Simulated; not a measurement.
Reaction (formal exchange of groups at the Si–O bond): `OC(=S)O[SiH3]` + `BC(C)F` → `BC(F)C[SiH3]` + `OC(O)=S`

Computed with an electronic-structure code on PBE0-D4/def2-TZVP structures; ΔE is electronic, products minus reactants. CCSD(T)/CBS adds triple-zeta CCSD(T) − MP2 to the extrapolated MP2 energy (def2 sets, frozen cores). One conformer a species, not always the lowest.

| species | HF/CBS(def2) energy (Eh) |
| --- | --- |
| `OC(=S)O[SiH3]` | -876.56591 |
| `BC(C)F` | -203.41813 |
| `BC(F)C[SiH3]` | -493.52882 |
| `OC(O)=S` | -586.40733 |

(1) Work out ΔE.

Largest T1 diagnostic among the species: 0.016.

Answers

(1) ΔE = (-493.52882) + (-586.40733) − (-876.56591) − (-203.41813) = 0.04789 Eh = +1.30 eV. CCSD(T)/CBS gives +1.07 eV.

In def2-TZVPP, CCSD(T) changes the Hartree–Fock value by −0.24 eV (the triples alone add −0.03 eV) and MP2 changes it by −0.22 eV. From PBE to PBE0 (25 % exact exchange), in def2-TZVPP and without D4, ΔE moves by +0.06 eV.

Wall times of runs on species here: PBE0-D4/def2-TZVP vibrational analysis (3 runs), 34 s to 5.4 min each. They ran on 2 to 4 threads of Arm Neoverse V2 or Intel Xeon Platinum 8581C (where recorded). Some shared hosts; development build.
